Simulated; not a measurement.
`CC(O)(F)[SiH2]F` at its PBE0-D4/def2-TZVP geometry, where that method's forces vanish. Charge 0, multiplicity 1.

```csv
atom,x (Å),y (Å),z (Å)
C1,1.031,-0.546,0.755
C2,-0.308,-0.387,0.081
O3,-0.515,-1.303,-0.928
F4,-1.294,-0.575,1.075
Si5,-0.677,1.349,-0.621
F6,0.488,1.740,-1.646
H7,1.120,-1.560,1.160
H8,1.139,0.159,1.581
H9,1.835,-0.378,0.036
H10,-0.193,-2.168,-0.646
H11,-0.656,2.328,0.490
H12,-1.970,1.341,-1.338
```

For each bond, give half the difference of the two atoms' forces along it (eV/Å; positive pushes the atoms apart) under PBE-D4, r2SCAN-D4, B3LYP-D4, ωB97M-V in def2-TZVPP. (Estimate.)

The program gave:
| bond | length (Å) | PBE-D4 | r2SCAN-D4 | B3LYP-D4 | ωB97M-V |
| --- | --- | --- | --- | --- | --- |
| C1–C2 | 1.507 | -0.10 | -0.01 | 0.07 | 0.09 |
| C1–H7 | 1.096 | 0.13 | -0.02 | -0.06 | -0.08 |
| C1–H8 | 1.091 | 0.08 | -0.04 | -0.07 | -0.07 |
| C1–H9 | 1.091 | 0.08 | -0.03 | -0.07 | -0.07 |
| C2–O3 | 1.378 | 0.29 | 0.24 | 0.24 | 0.24 |
| C2–F4 | 1.413 | 0.59 | 0.39 | 0.36 | 0.17 |
| C2–Si5 | 1.908 | -0.13 | -0.12 | -0.10 | -0.17 |
| O3–H10 | 0.965 | 0.41 | 0.02 | -0.05 | -0.11 |
| Si5–F6 | 1.600 | 0.53 | 0.04 | 0.21 | 0.21 |
| Si5–H11 | 1.482 | 0.02 | -0.03 | -0.12 | -0.15 |
| Si5–H12 | 1.478 | 0.02 | -0.02 | -0.13 | -0.16 |

B3LYP here is the variant with VWN-RPA as its local correlation; programs differ in this.

Wall times of runs on this molecule (12 atoms): PBE-D4/def2-TZVPP single point, 2.6 s; PBE0-D4/def2-TZVPP single point, 3.1 s; B3LYP-D4/def2-TZVPP single point, 4.9 s; r2SCAN-D4/def2-TZVPP single point, 4.9 s; wB97M-V/def2-TZVPP single point, 14 s; PBE0-D4/def2-TZVP relaxation, 33 s. They ran on 4 threads of Arm Neoverse V2. The hosts were shared, and the program was a development build.
